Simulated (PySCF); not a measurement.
Compound: C2H10GeSi.
InChI=1S/C2H10GeSi/c1-2-4-3/h2,4H2,1,3H3

Torsions of this conformer, `[CH3:1][CH2:2][SiH2:3][GeH3:4]`: C1–C2–Si3–Ge4 -50°.

The closed-shell ground state was solved at several levels (PySCF, density fitting, gas phase). Geometry: GFN2-xTB, one conformer, isolated molecule. Relativistic effects, spin–orbit coupling among them, are left out although an element past zinc is present.

| level | basis functions | HOMO (eV) | LUMO (eV) | gap (eV) | dipole (D) |
| --- | --- | --- | --- | --- | --- |
| PBE0/def2-SVPD | 182 | -8.23 | 0.11 | 8.34 | 1.20 |
| CAM-B3LYP/def2-SVPD | 182 | -9.51 | 0.96 | 10.47 | 1.19 |

(1) What might PBE0/pcSseg-1 (149 basis functions) give for the same quantities?

(2) Over all these levels, which gives the widest orbital gap and which the narrowest?

(3) How far do the dipole and the HOMO energy spread over the levels?

## Answers

(1) HOMO -8.30 eV, LUMO 0.22 eV, gap 8.52 eV, dipole 1.19 D.

(2) CAM-B3LYP/def2-SVPD (range-separated hybrid) has the widest, 10.47 eV, and PBE0/def2-SVPD (global hybrid, 25 % exact exchange) the narrowest, 8.34 eV. The two share the basis. From the narrowest to the widest the HOMO moves by -1.28 eV and the LUMO by +0.85 eV.

(3) The dipole runs from 1.19 to 1.20 D (mean 1.19 D) and the HOMO from -9.51 to -8.23 eV.

Wall-clock times with 14 atoms in the input: PBE0/pcSseg-1 NMR shielding, 14 s on one thread of Arm Neoverse V2; TDDFT PBE0/def2-SVPD, 20 s on one thread of Arm Neoverse V2; TDDFT CAM-B3LYP/def2-SVPD, 25 s on one thread (processor not recorded). Each time covers all that its run computed. Some hosts were shared with other jobs.
